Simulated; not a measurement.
Reaction (cleavage of the Zn–B bond): `Cl[BH][ZnH]` + `OCF` → `FC[O][ZnH]` + `BCl`

Computed with an electronic-structure code on PBE0-D4/def2-TZVP structures; ΔE is electronic, products minus reactants. CBS: MP2 limit from def2 TZ/QZ plus the TZ coupled-cluster correction, frozen cores. This one scheme is used for every species. Functionals use def2-TZVPP. B3LYP here is the variant with VWN-RPA as its local correlation; programs differ in this. Scalar relativity is left out up to krypton. One conformer a species, not always the lowest.

```json
{"level": "r2SCAN-D4", "ΔE (kcal/mol)": "-21.5", "difference from CCSD(T)/CBS": "-0.1"}
{"level": "PBE0-D4", "ΔE (kcal/mol)": "-18.3", "difference from CCSD(T)/CBS": "3.1"}
{"level": "ωB97X-V", "ΔE (kcal/mol)": "-21.3", "difference from CCSD(T)/CBS": "0.1"}
{"level": "ωB97M-V", "ΔE (kcal/mol)": "-20.5", "difference from CCSD(T)/CBS": "0.9"}
{"level": "PBE", "ΔE (kcal/mol)": "-17.6", "difference from CCSD(T)/CBS": "3.8"}
{"level": "r2SCAN", "ΔE (kcal/mol)": "-21.5", "difference from CCSD(T)/CBS": "-0.1"}
{"level": "PBE0", "ΔE (kcal/mol)": "-18.2", "difference from CCSD(T)/CBS": "3.2"}
{"level": "B3LYP", "ΔE (kcal/mol)": "-20.5", "difference from CCSD(T)/CBS": "0.9"}
{"level": "HF/def2-TZVPP", "ΔE (kcal/mol)": "-24.1", "difference from CCSD(T)/CBS": "-2.7"}
{"level": "MP2/def2-TZVPP", "ΔE (kcal/mol)": "-22.6", "difference from CCSD(T)/CBS": "-1.2"}
{"level": "SCS-MP2/def2-TZVPP", "ΔE (kcal/mol)": "-23.0", "difference from CCSD(T)/CBS": "-1.6"}
{"level": "HF/def2-QZVPP", "ΔE (kcal/mol)": "-24.7", "difference from CCSD(T)/CBS": "-3.3"}
{"level": "MP2/def2-QZVPP", "ΔE (kcal/mol)": "-22.6", "difference from CCSD(T)/CBS": "-1.2"}
{"level": "HF/CBS(def2)", "ΔE (kcal/mol)": "-24.8", "difference from CCSD(T)/CBS": "-3.4"}
{"level": "MP2/CBS(def2)", "ΔE (kcal/mol)": "-22.3", "difference from CCSD(T)/CBS": "-0.9"}
{"level": "CCSD/CBS(def2)", "ΔE (kcal/mol)": "-21.5", "difference from CCSD(T)/CBS": "-0.1"}
{"level": "CCSD(T)/CBS", "ΔE (kcal/mol)": "-21.4", "difference from CCSD(T)/CBS": "0"}
```

Largest T1 diagnostic among the species: 0.016.

In def2-TZVPP, CCSD(T) changes the Hartree–Fock value by +2.5 kcal/mol (the triples alone add +0.1 kcal/mol) and MP2 changes it by +1.5 kcal/mol.

CCSD(T)/CBS has its own doubt, a few kJ/mol, so smaller differences from it don't rank the levels.

Wall-clock times of runs on species here (4 to 7 atoms): PBE0-D4/def2-TZVPP single point (4 runs), 0.55 to 2.5 s each on 2 to 4 threads; r2SCAN-D4/def2-TZVPP single point (4 runs), 1.1 to 4.7 s each on 2 to 4 threads; MP2/def2-QZVPP single point, 4.3 s on 2 threads; CCSD(T)/def2-TZVPP single point (2 runs), 1.1 to 7.5 s each on 2 threads; CCSD(T)/def2-QZVPP single point, 6.5 s on 2 threads; PBE0-D4/def2-TZVP vibrational analysis (3 runs), 3.1 to 56 s each on 2 threads. The processor was Arm Neoverse V1 (where recorded). Some hosts were shared, and the program was a development build.
